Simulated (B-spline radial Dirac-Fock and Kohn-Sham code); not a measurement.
## Scattering functions of At⁷⁷⁺

System: At⁷⁷⁺, [He] 2s2 2p4.

Calculated with a radial B-spline solver, using relativistic Hartree-Fock (Dirac-Fock) wave functions, averaged over the configuration. f₀ is the Fourier transform of the spherical electron density, S the Waller-Hartree incoherent function, and s = sin θ/λ. The electron scattering factor follows from the Mott-Bethe formula f_e = 0.023934 Å⁻¹·(Z − f₀)/s².

```
s (Å⁻¹)     f₀      S  f_e (Å)
      0  8.000  0.000        –
    0.1  7.998  0.002  184.296
   0.12  7.997  0.003  127.985
   0.14  7.996  0.005   94.031
   0.18  7.994  0.008   56.885
   0.21  7.992  0.011   41.794
   0.26  7.987  0.016   27.267
   0.32  7.981  0.025   18.002
   0.39  7.971  0.037   12.121
   0.47  7.959  0.053    8.347
   0.57  7.939  0.078    5.677
    0.7  7.909  0.117    3.766
   0.85  7.866  0.172    2.555
   1.03  7.804  0.250    1.742
   1.26  7.709  0.370    1.165
   1.53  7.576  0.536    0.792
   1.86  7.386  0.772    0.537
   2.27  7.110  1.108    0.362
   2.76  6.735  1.554    0.246
   3.35  6.238  2.127    0.168
   4.08  5.590  2.840    0.114
   4.97  4.807  3.652    0.078
   6.05  3.944  4.486    0.053
```

f₀ starts at the number of electrons, 8, and has fallen to half at s ≈ 5.98 Å⁻¹. The sum of ⟨r²⟩ over the electrons is 0.02553 bohr². For an ion f_e diverges as s goes to zero, because of the net charge.
